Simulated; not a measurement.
Values are calculated unless marked as measured or tabulated.
Exchange energies: the exact (Fock) value of the Kohn-Sham orbitals and density-functional approximations, as 100 (|E| - |E exact|)/|E exact|, negative where the magnitude is too small. Species: Bk4+ [Rn] 5f7; In3+ [Kr] 4d10; Hg2+ [Xe] 4f14 5d10. Level of theory: non-relativistic Kohn-Sham, LDA (Slater exchange, Perdew-Wang correlation), spin-polarised, spherical densities, point nucleus (a radial shooting solver on a logarithmic mesh with Libxc functionals). Every spin shell is full or empty, so the densities are truly spherical. Functionals are evaluated on that one density, not self-consistently.

| functional | Bk4+ | In3+ | Hg2+ |
|---|---|---|---|
| exact (hartree) | -469.147 | -153.067 | -344.664 |
| LDA | -3.50 | -4.93 | -3.79 |
| B88 | +0.05 | 0.00 | +0.07 |
| PBE | -0.34 | -0.46 | -0.33 |
| PW91 | +0.03 | -0.04 | +0.05 |
| AM05 | -3.33 | -4.57 | -3.59 |
| APBE | +0.20 | +0.28 | +0.25 |
| TPSS | -0.48 | -0.30 | -0.42 |
| MS2 | -0.69 | -0.60 | -0.66 |
| Tao-Mo | -0.84 | -0.83 | -0.83 |
| TASK | -1.69 | -2.23 | -1.81 |
| MVS | +0.03 | +0.07 | +0.09 |

Timing: 3 timed runs behind this took 0.17 to 0.28 s of wall time each, on one thread (processor not recorded).
